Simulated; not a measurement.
The numbers below are computed, except where a source is named.
All-electron atom: C IV in [He] 3s1 (not the ground configuration).

Level of theory: scalar-relativistic Kohn-Sham, revPBE, spin-polarised, spherical densities, point nucleus; open shells are filled with parallel spins first (a radial shooting solver on a logarithmic mesh with Libxc functionals).

Energy parts (Ry):
total: -66.88042
kinetic: 66.83896
electron-nucleus: -142.35696
Hartree: 16.17229
exchange-correlation: -7.53471

Orbitals (lengths in bohr, moments of r in powers of bohr; r(max) is where P^2 peaks):
| orbital | occ. | eigenvalue (Ry) | <1/r> | r(max) |
|---|---|---|---|---|
| 1s up | 1 | -25.44669 | 5.685 | 0.1733 |
| 1s down | 1 | -25.42009 | 5.686 | 0.1733 |
| 3s up | 1 | -1.83614 | 0.4928 | 2.855 |

The highest occupied level is 3s up at -24.982 eV. Spin moment in Bohr magnetons: 1. The density falls to 0.001 e/bohr^3 at r = 4.02 bohr. Summed over all electrons, <r^2> = 10.17 bohr^2, which gives a Langevin (diamagnetic) susceptibility term of -8.05 x 10^-6 cm^3/mol.

Run time: the run behind this needed 0.1 s (wall time) on one thread (processor not recorded).
